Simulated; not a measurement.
The vanadium ion V9+, 14 electrons, occupied as [Ne] 3s2 3p2 (the NIST ground configuration). All-electron calculation, Dirac Kohn-Sham, BLYP, spin-unpolarised, spherical densities, finite nucleus; open shells are shared between the two j in proportion to 2j + 1; Fermi nuclear charge, rms radius 3.6002 fm. Program: a radial shooting solver on a logarithmic mesh with Libxc functionals.

Normalised radial functions P(r) = r R(r) (large component), r in bohr:

r	2p3/2
0.004309	0.0068
0.005434	0.0106
0.006798	0.0163
0.008505	0.0250
0.01073	0.0388
0.01342	0.0588
0.01692	0.0897
0.02117	0.1336
0.0267	0.1994
0.0334	0.2893
0.04179	0.4123
0.0527	0.5813
0.06593	0.7879
0.08315	1.0426
0.104	1.3112
0.1301	1.5701
0.1641	1.7769
0.2053	1.8602
0.259	1.7782
0.324	1.5282
0.4053	1.1547
0.5111	0.7322
0.6395	0.3882
0.8064	0.1567
1.009	0.0483
1.272	0.0096
1.592	0.0013
1.991	0.0001
2.511	0.0000

2p3/2: eigenvalue -708.35 eV, 0 radial nodes, <r> = 0.273 bohr, 90 % of the charge inside 0.447 bohr.

Timing: the run behind this took 0.05 s on one thread (processor not recorded).
